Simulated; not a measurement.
`[SiH3]O[SiH2][SiH3]` + `C=N` → `C=N[SiH2]O[SiH3]` + SiH₄ at 400 K and 1 bar (cleavage of the Si–Si bond).

Computed with an electronic-structure code on PBE0-D4/def2-TZVP structures; ΔE is electronic, products minus reactants. CBS: MP2 limit from def2 TZ/QZ plus the TZ coupled-cluster correction, frozen cores. This one scheme is used for every species. Each species was taken in one conformer, which may not be the lowest.

```json
{"species": "`[SiH3]O[SiH2][SiH3]`", "CCSD(T)/CBS energy (Eh)": "-947.28799", "H − E (kJ/mol)": "227.3", "S (J/(mol·K))": "436.0"}
{"species": "`C=N`", "CCSD(T)/CBS energy (Eh)": "-94.52360", "H − E (kJ/mol)": "119.4", "S (J/(mol·K))": "238.9"}
{"species": "`C=N[SiH2]O[SiH3]`", "CCSD(T)/CBS energy (Eh)": "-750.37116", "H − E (kJ/mol)": "242.7", "S (J/(mol·K))": "424.6"}
{"species": "SiH₄", "CCSD(T)/CBS energy (Eh)": "-291.46306", "H − E (kJ/mol)": "96.9", "S (J/(mol·K))": "218.6"}
```

H − E and S are ideal-gas, rigid-rotor, harmonic terms from PBE0-D4/def2-TZVP, for one conformer and one mirror image of each species. 1 Eh = 2625.50 kJ/mol, R = 8.31446 J/(mol·K).

Problem. By hand: ΔE, ΔH, ΔS and ΔG.

Solution. ΔE = (-750.37116) + (-291.46306) − (-947.28799) − (-94.52360) = -0.02263 Eh = -59.4 kJ/mol. Δ(H − E) = 242.7 + 96.9 − 227.3 − 119.4 = -7.1, so ΔH = -66.5 kJ/mol. ΔS = 424.6 + 218.6 − 436.0 − 238.9 = -31.7 J/(mol·K). ΔG = -66.5 − 400 × (-31.7)/1000 = -53.8 kJ/mol.

Problem. By hand: the equilibrium constant, and the temperature at which ΔG would vanish if ΔH and ΔS stayed fixed.

Solution. log₁₀ K = −ΔG/(RT ln 10) = 7.0. ΔG = 0 at ΔH/ΔS = 2098 K.

ΔH outweighs TΔS. A doubt of 5 kJ/mol in ΔE shifts log₁₀ K by 0.7 here. Other conformers and mirror images would add mixing entropy, several J/(mol·K) or more a flexible species. Modes under 60 cm⁻¹, often nearly free rotors, make the harmonic entropy too high. These are equilibria of isolated gas molecules and say nothing of rates. Largest T1 diagnostic: 0.013 (customary marks: 0.02 for closed shells, 0.045 for open ones).

Wall-clock times of runs on species here (5 to 12 atoms): PBE0-D4/def2-TZVP vibrational analysis (4 runs), 9 s to 2.3 min each; PBE0-D4/def2-TZVP relaxation (4 runs), 2 s to 3.2 min each. They ran on 2 to 4 threads of Arm Neoverse V1 (where recorded). Some hosts were shared, and the program was a development build.
